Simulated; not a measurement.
`CB(F)[NH][AlH2]` and `C[Se]B(C)F` differ in one atom or group.

PBE0-D4/def2-TZVP geometries, multiplicity 1. Each molecule was computed in one conformer, which needn't be the lowest. `CB(F)[NH][AlH2]` holds a close contact that its SMILES doesn't draw: Al···F 2.01 Å.

Scalar relativity is left out up to krypton. Spin–orbit coupling is left out; it splits and shifts lone-pair levels of the heavy atoms by tenths of an eV.

```csv
property,`CB(F)[NH][AlH2]`
LUMO energy (ωB97M-V/def2-TZVPP) / eV,1.34
HOMO–LUMO gap (PBE0/def2-TZVPP) / eV,7.57
zero-point energy (PBE0-D4/def2-TZVP) / kJ/mol,195.3
HOMO–LUMO gap (B3LYP/def2-TZVPP) / eV,7.16
HOMO–LUMO gap (ωB97M-V/def2-TZVPP) / eV,11.28
LUMO energy (PBE0/def2-TZVPP) / eV,-0.14
```

(1) Give the same properties after the change, and the shifts. (An estimate is asked.)

Answers

(1) The program gave:
| property | `C[Se]B(C)F` | shift |
| --- | --- | --- |
| LUMO energy (ωB97M-V/def2-TZVPP) / eV | 1.77 | 0.43 |
| HOMO–LUMO gap (PBE0/def2-TZVPP) / eV | 6.76 | -0.81 |
| zero-point energy (PBE0-D4/def2-TZVP) / kJ/mol | 214.0 | 18.7 |
| HOMO–LUMO gap (B3LYP/def2-TZVPP) / eV | 6.33 | -0.83 |
| HOMO–LUMO gap (ωB97M-V/def2-TZVPP) / eV | 10.89 | -0.39 |
| LUMO energy (PBE0/def2-TZVPP) / eV | -0.22 | -0.08 |

With PBE0 the HOMO rises by 0.73 eV and the LUMO falls by 0.08 eV, so the gap narrows by about 0.81 eV. PBE moves the HOMO by 0.58 eV and ωB97M-V by 0.82 eV.

B3LYP here is the variant with VWN-RPA as its local correlation; programs differ in this.

Positive LUMOs are unbound, so they and the gaps depend on the basis.

Wall-clock times of runs on species here (11 atoms): PBE0-D4/def2-TZVPP single point (2 runs), 2 to 6 s each; B97M-V/def2-TZVPP single point (2 runs), 7 to 18 s each; wB97M-V/def2-TZVPP single point (2 runs), 8 to 22 s each; PBE0-D4/def2-TZVP relaxation (2 runs), 18 to 46 s each; PBE0-D4/def2-TZVP vibrational analysis (2 runs), 1.7 to 5.4 min each. They ran on 4 threads of Arm Neoverse V2 (where recorded). Some hosts were shared, so the times are rough. The program was a development build.
